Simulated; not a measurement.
Results of a calculation; reference values are marked as such.
Problem. The mean radii <r> (bohr) of the occupied orbitals of an atom or ion are listed with their occupations. Code: a radial shooting solver on a logarithmic mesh with Libxc functionals. Model: non-relativistic Kohn-Sham, LDA (Slater exchange, Perdew-Wang correlation), spin-unpolarised, spherical densities, point nucleus.

| orbital | occ. | <r> |
|---|---|---|
| 1s | 2 | 0.01592 |
| 2s | 2 | 0.06652 |
| 2p | 6 | 0.05606 |
| 3s | 2 | 0.1647 |
| 3p | 6 | 0.1560 |
| 3d | 10 | 0.1349 |
| 4s | 2 | 0.3411 |
| 4p | 6 | 0.3384 |
| 4d | 10 | 0.3298 |
| 4f | 11 | 0.3065 |

Name the element and its charge.

Solution. Z = 95, americium, charge +38: Am38+ in [Kr] 4d10 4f11. The 1s radius gives Z: for a bare nucleus <r> = 1.5/Z, 0.01579 bohr for Z = 95, and screening makes it slightly larger (0.01592 here). The occupations add up to 57, and the charge is Z minus that.

Timing: the run behind this took 0.08 s on one thread (processor not recorded).
